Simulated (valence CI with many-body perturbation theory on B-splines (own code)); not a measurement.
Energy levels of Mt⁷⁶⁺

Calculated by relativistic CI+MBPT: five valence electrons over a frozen Dirac-Fock core [Ar] 3d10, a basis of 11 s, 11 p, 10 d, 8 f, 5 g, 2 h functions for each j, with the one-electron correlation potential Σ1, the two-electron term Σ2, the three-electron term Σ3, Breit, model QED; selected CI, second order for the rest, scaled by the run's own slope (own B-spline code, finite nucleus).

No measured spectrum was set against this ion. As an estimate, large intervals hold to a few tenths of a per cent, small ones and those within an open d or f shell to about a per cent. Among the levels kept, up to 2200 cm⁻¹ of a level comes from second order outside the variational space, and about a tenth of that is noise between levels of different J, which matters for small intervals.

Levels 181 to 193 of 193, with energies above the lowest level, (4s^2 4p1/2^2 4p3/2) J=3/2. "Leading %" is the weight of the configuration and term that name the level; weights of strongly mixed levels are sums over their largest components and can fall short, so below about 35 % the name and the second component can differ from the true leading terms, or belong to a minority configuration. In the jj column 3d3/2^4 stands for four electrons in 3d with j = 3/2.

| No. | Configuration | Term | J | E (eV) | Leading % | Leading jj | g |
| --- | --- | --- | --- | --- | --- | --- | --- |
| 181 | 4s 4p2 4d 4f | 2F° | 7/2 | 2102.2 | 19 | 4s 4p1/2^2 4d3/2 4f7/2 (98 %) | 1.104 |
| 182 | 4s 4p2 4d 4f | 4H° | 11/2 | 2102.9 | 24 | 4s 4p1/2^2 4d3/2 4f7/2 (96 %) | 1.124 |
| 183 | 4s 4p2 4d 4f | 2H° | 9/2 | 2106.1 | 28 | 4s 4p1/2^2 4d3/2 4f7/2 (96 %) | 0.951 |
| 184 | 4s 4p2 4d 4f | 2F° | 5/2 | 2108.7 | 19 | 4s 4p1/2^2 4d3/2 4f7/2 (96 %) | 1.170 |
| 185 | 4s 4p3 4d | 4D° | 5/2 | 2111.3 | 25 | 4s 4p1/2 4p3/2^2 4d3/2 (95 %) | 1.280 |
| 186 | 4s 4p3 4d | 2F° | 7/2 | 2112.7 | 32 | 4s 4p1/2 4p3/2^2 4d3/2 (94 %) | 1.196 |
| 187 | 4s 4p2 4d 4f | 2D° | 3/2 | 2113.4 | 18 | 4s 4p1/2^2 4d3/2 4f7/2 (87 %) | 1.167 |
| 188 | 4s 4p3 4d | 4D° | 1/2 | 2113.6 | 65 | 4s 4p1/2 4p3/2^2 4d3/2 (94 %) | 0.501 |
| 189 | 4s 4p3 4d | 4P° | 3/2 | 2115.2 | 23 | 4s 4p1/2 4p3/2^2 4d3/2 (86 %) | 1.324 |
| 190 | 4s 4p3 4d | 4D° | 3/2 | 2119.4 | 26 | 4s 4p1/2 4p3/2^2 4d3/2 (97 %) | 1.076 |
| 191 | 4s 4p3 4d | 2F° | 5/2 | 2120.7 | 30 | 4s 4p1/2 4p3/2^2 4d3/2 (98 %) | 1.039 |
| 192 | 4s 4p3 4d | 2G° | 7/2 | 2121.5 | 61 | 4s 4p1/2 4p3/2^2 4d3/2 (98 %) | 1.043 |
| 193 | 4s 4p3 4d | 2F° | 5/2 | 2122.6 | 32 | 4s 4p1/2 4p3/2^2 4d3/2 (98 %) | 1.024 |

Where two levels of one J and parity lie close, their mixing, g and order are uncertain.

Run time: the calculation behind this needed 8.8 min (wall time) on one thread of Arm Neoverse N1. The host was shared with other jobs, which can slow a run.
